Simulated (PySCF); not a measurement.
Mo(NCS)4, C4MoN4S4 (triplet state).
Bonds: Mo1–N2, Mo1–N5, Mo1–N8, Mo1–N11, N2–C3, C3–S4, N5–C6, C6–S7, N8–C9, C9–S10, N11–C12, C12–S13.

Computed by this run: PBE0-D3(BJ)/def2-SVP geometry optimisation, gas phase, def2 core potentials past Kr in PySCF 2.14.0; unrestricted, density fitting, grid level 1; the optimiser is geomeTRIC in internal coordinates, started from a GFN2-xTB structure with every atom displaced at random (about 0.03 Å).

Step 0: E = -55259.3415 eV
```
atom  x, y, z in Å  |  force x, y, z in eV/Å
Mo1     0.0643   -0.0754    0.0078   -2.344   2.458  -0.542
N2     -0.0137   -0.0180    1.8665   -0.201  -0.103  -0.707
C3     -0.0583   -0.0179    3.0527    0.703   0.046   2.723
S4      0.1015   -0.0127    4.6279   -0.383  -0.005  -0.540
N5      1.7669   -0.0181   -0.6567    1.017  -0.042  -0.282
C6      2.9028    0.0173   -1.0264    2.618  -0.176  -0.904
S7      4.4175   -0.0029   -1.5282   -1.245   0.113   0.410
N8     -0.8334    1.5512   -0.6491    0.140  -0.536   0.463
C9     -1.4555    2.5345   -0.9783    0.976  -1.358   0.121
S10    -2.1938    3.7841   -1.5270   -0.608   0.924  -0.213
N11    -0.9176   -1.5367   -0.6012    0.946   0.998   0.523
C12    -1.4506   -2.5074   -1.0029   -2.562  -3.369  -1.588
S13    -2.2995   -3.7503   -1.5628    0.943   1.050   0.534
```

Problem. Estimate the geometry and energy of step 1. (The exact step hangs on the optimiser's Hessian estimate; all steps are aligned on step 0, rigid shifts and turns removed.)

Solution. E = -55259.7252 eV, largest force 0.652 eV/Å
```
atom  x, y, z in Å  |  force x, y, z in eV/Å
Mo1     0.0221   -0.0157   -0.0142    0.244  -0.512   0.114
N2     -0.0122    0.0184    1.9157   -0.116  -0.044  -0.326
C3     -0.0349    0.0106    3.1224    0.332   0.020  -0.029
S4      0.0337    0.0047    4.6934   -0.153   0.000  -0.128
N5      1.8327   -0.0088   -0.6994   -0.185   0.010   0.166
C6      2.9829   -0.0017   -1.0718   -0.305  -0.107   0.075
S7      4.4734   -0.0231   -1.5641   -0.027   0.049   0.009
N8     -0.8367    1.5520   -0.6505   -0.057  -0.067   0.148
C9     -1.4506    2.5339   -0.9797   -0.054   0.241  -0.287
S10    -2.2185    3.8119   -1.4720   -0.011  -0.028   0.091
N11    -0.9736   -1.5561   -0.6375    0.478   0.398   0.195
C12    -1.5108   -2.5551   -1.0423   -0.338  -0.096  -0.116
S13    -2.2767   -3.8231   -1.5778    0.193   0.135   0.087
```

The energy changes by -0.3837 eV. The first-order estimate −F·Δx gives -0.9196 eV and the mean of the old and new forces, exact on a quadratic surface, -0.4023 eV. The step makes an angle of 63° with the force vector and moves no atom by more than 0.096 Å.

What follows is the cost of the whole optimisation. Hardware: one thread of an Intel Xeon at 2.50 GHz, shared host with 64 logical CPUs at a one-minute load of 62. Cost: 33 min, 1.6 GiB resident at most.
